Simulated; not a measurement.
Starting geometry of a relaxation: C2H8GaN (intended: SMILES CN[CH2][GaH2]), flat 2D drawing with 0.05 A of noise.

```xyz
12

C      1.9138    -0.3106     0.0311
N      0.7383     0.7663    -0.1004
C     -0.6774     0.2460     0.0710
Ga    -2.2653    -0.2421     0.0383
H      1.2661    -1.1376    -0.0410
H      2.6748     0.4733    -0.1303
H      2.8355    -1.0054    -0.0283
H      0.9883     1.8222     0.0136
H     -0.3881    -0.7920     0.0411
H     -1.0987     1.3655     0.0248
H     -2.5435    -1.9226     0.0059
H     -3.4438     0.7368     0.0741
```
Charge 0, spin multiplicity 1.

Method: B3LYP (VWN5)/def2-TZVP, restricted.

After 29 energy evaluations the energy has fallen by 260.1 kcal/mol and it rearranges. Against the intended bonding: Newly counted as bonds: N2–Ga4 (3.17 → 2.18 Å). The end point (C1): minimum.

Final geometry:
```xyz
12

C      1.4935    -0.3703     0.2025
N      0.2555     0.3967     0.3106
C     -0.5736     0.5320    -0.9420
Ga    -1.8003    -0.3257     0.3662
H      1.2622    -1.3775    -0.1449
H      2.2016     0.0838    -0.5019
H      1.9645    -0.4509     1.1832
H      0.4193     1.2974     0.7400
H     -0.1517    -0.0650    -1.7460
H     -0.6796     1.5681    -1.2530
H     -1.7635    -1.8904     0.4625
H     -2.6279     0.6018     1.3228
```

The intended structure (SMILES CN[CH2][GaH2]) lies 3.45 kcal/mol higher at this level. Bonds are judged by distance (1.2 times the sum of covalent radii, 1.32 for bridging hydrogen, 1.5 where pieces are held stiffly; atoms across a flat four-ring of two O, N, S or halogen bridges, and doubly bridged s-block atoms, are not joined).
